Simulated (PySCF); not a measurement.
Excitations are Tamm–Dancoff values on a coarser integration grid. The basis has no diffuse functions, so Rydberg states are missing or too high.

Cartesian coordinates (Å):
SMILES: C=C/C=C\OC
```xyz
14

C      2.9543     0.4014     0.0843
C      1.6229     0.3211     0.1647
C      0.7773    -0.2703    -0.8485
C     -0.5571    -0.3559    -0.7800
O     -1.2673     0.1151     0.2737
C     -2.6751    -0.0508     0.1875
H      3.5419     0.8543     0.8711
H      3.4946     0.0155    -0.7726
H      1.1197     0.7191     1.0390
H      1.2473    -0.6787    -1.7348
H     -1.1393    -0.8123    -1.5746
H     -3.0956     0.3697     1.0978
H     -2.9426    -1.1097     0.1212
H     -3.0812     0.4815    -0.6779
```
Charge 0, multiplicity 1.

Problem. What S1 excitation (TDA), HOMO–LUMO gap and S1 oscillator strength does PySCF with PBE-D3(BJ)/def2-TZVP // B3LYP-D3(BJ)/def2-TZVP give?

Solution. 
```yaml
S1 excitation (TDA): 5.22 eV
HOMO–LUMO gap: 3.56 eV
S1 oscillator strength: 0.651
```
